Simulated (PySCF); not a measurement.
## How methods differ on the ionisation energy of Md⁶¹⁺

Md⁶¹⁺ [Kr] 4d4 [4d3/2^4, M_J = 0] → Md⁶²⁺ [Kr] 4d3 [4d3/2^3, M_J = 3/2], as a difference of total energies. Computed with PySCF 2.14 in an even-tempered Gaussian basis (16 s from 11 bohr⁻², ratio 2.8; 14 p from 14 bohr⁻², ratio 2.8; 9 d from 14 bohr⁻², ratio 2.8; 3 f from 54 bohr⁻², ratio 3), with the two-component X2C-1e Hamiltonian. Correlated levels: [Ar] 3d10 frozen; the 90 highest virtual spinors dropped. "Screened" scales the spin-orbit matrix elements by Boettger's factors to mimic the two-electron term; Breit and QED terms are absent.

| method | ionisation energy (eV) |
| --- | --- |
| GHF (spin-free) | 4060.4 |
| GMP2 (spin-free) | 4060.3 |
| GHF (screened spin-orbit) | 4110.2 |
| GMP2 (screened spin-orbit) | 4110.6 |

Breit and QED terms and the two-electron picture change are absent.

The spin-free rows relax to the high-spin LS determinant and lack the spin-orbit shift.

The labels give the starting determinants; with spin-orbit coupling the two ends relaxed to ⟨J²⟩ = 0.00, ⟨L²⟩ = 2.75, ⟨S²⟩ = 2.75 and ⟨J²⟩ = 3.75, ⟨L²⟩ = 7.70, ⟨S²⟩ = 2.33.

For comparison: 4109 ± 12 eV (theoretical estimate listed by NIST; NIST Atomic Spectra Database, ionization energies).
